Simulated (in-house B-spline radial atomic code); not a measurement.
# RPA and G0W0 on LDA exchange-only: Ra IX (Ra8+)

Configuration [Xe] 4f14 5d10 6s2, mean-field start LDA exchange-only. Computed with a B-spline radial code for spherical atoms: all electrons, scalar-relativistic (spin-free one-electron X2C), finite nucleus, each spin shell either full or empty, empty states to l = 9 with an (l + 1/2)⁻⁴ tail; G0W0 by contour deformation at full frequency.

Without the two-electron picture change, the correlation of inner shells comes somewhat too large for so heavy an element.

Command:
```bash
python run_gw.py task.json out
```
Settings (radii: box in bohr, nucleus in fm):
```
Z                        88
electrons                80
configuration            [Xe] 4f14 5d10 6s2
hamiltonian              x2c
method                   lda,
lmax                     9
rms_radius               5.7211
spin_polarised           False
box_radius               7.7
intervals                65
ion_configuration        [Xe] 4f14 5d10 6s1
```

Run time, properties included: 22 s on 1 thread of Arm Neoverse N1, on a shared host.

Energies (hartree):

```tsv
term	value
mean-field total	-24943.92511
Hartree-Fock functional on these orbitals	-24960.58915
direct second order	-8.3641
second-order exchange	2.0592
SOSEX correction	1.9508
```

Q: What is the RPA correlation energy, and what remains with SOSEX?

A: RPA gives -7.4354 hartree (-2.53 eV per electron); RPA + SOSEX gives -5.4846, and the second-order doubles -6.3049 hartree (no singles). RPA lacks exchange-type terms and so overcorrelates at short range.

Quasi-particle levels (eV):

```tsv
level	occupied	mean field	Σx - vxc	Σc	QP weight	G0W0
6s	yes	-119.74	-5.19	?	?	?
5d	yes	-161.02	-13.81	-0.08	0.932	-174.91
6p	no	-96.70	6.36	-1.90	0.974	-92.24
```

G0W0 = mean field + (Σx - vxc) + Σc, with Σc (partial-wave tail included) taken at the quasi-particle energy. Only the outer levels were computed. Levels of low weight are left out.

Q: Where does G0W0 put 6s?

A: At -127.85 eV, with Σc = -2.92 eV and a quasi-particle weight of 0.973. The tabulated removal energy is 124 ± 2.2 eV (NIST, tabulated theory); the calculation leaves out spin-orbit coupling, Breit and QED terms, and what these don't explain is the method's own error.

Q: What does it cost to remove one electron (to [Xe] 4f14 5d10 6s1) by differences of total energies, each species on its own start (correlation terms add to the Hartree-Fock functional)?

A: LDA exchange-only 126.59 eV, Hartree-Fock functional 124.43 eV, + RPA 127.60 eV, + RPA + SOSEX 126.94 eV, + second order 128.61 eV. Tabulated: 124 ± 2.2 eV (NIST, tabulated theory); the calculation leaves out spin-orbit coupling, Breit and QED terms, and what these don't explain is the method's own error.
